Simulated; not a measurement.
Two structures, one formula

Two relaxed structures of C$_{2}$H$_{2}$BS (charge -1), singlet (PBE0-D4/def2-TZVPD; forces vanish, vibrations not checked).

A:

B1  (-1.126, 0.510, 0.068)
C2  (1.193, -0.537, -0.505)
S3  (-0.055, -0.949, 0.902)
C4  (0.132, 0.365, -0.513)
H5  (2.096, -0.141, -0.009)
H6  (-2.276, 0.791, 0.093)
(Å)

B:

```csv
atom,x (Å),y (Å),z (Å)
B1,0.0553,0.3866,-0.6401
C2,1.2257,-0.4220,-0.4170
S3,-0.1681,-0.8946,0.8439
C4,-1.3211,0.2083,-0.2562
H5,2.1331,-0.1414,0.1066
H6,-1.9249,0.8629,0.3629
```

Computed with an electronic-structure code (basis: def2-TZVPPD); correlated methods freeze the cores. B3LYP uses VWN-RPA correlation.

**Question.** Which structure is lower at CCSD(T), and by how much? (An estimate is asked for; the value comes from the calculation.)

**Answer.** Computed: A, by 0.090 eV (electronic energy, against the other). By their contacts, A is C₂H₂BS ([BH]1[C]2[CH][S]12), total charge -1 and B is C₂H₂BS ([CH]1[B]2[CH][S]12), total charge -1.

All methods give the same order:

```
   method  E(B) − E(A) (eV)
   PBE-D4             0.076
r2SCAN-D4             0.060
  PBE0-D4             0.085
 B3LYP-D4             0.080
  wB97M-V             0.071
       HF             0.122
      MP2             0.141
     CCSD             0.089
  CCSD(T)             0.090
```

The T1 diagnostic stays at or below 0.021.

Labels in which every atom is bracketed show which atoms are joined, not bond orders.

For scale, one of the runs: CCSD(T)/def2-TZVPPD, 196 basis functions, launched by `dft run in.yaml --threads 2 --pin off --events-out ev --progress --plain --max-ram 4352MiB`. Hardware: 2 CPU threads of an Intel Xeon Platinum 8559C, shared host. Wall time 41 s; peak host memory 2.3 GiB.
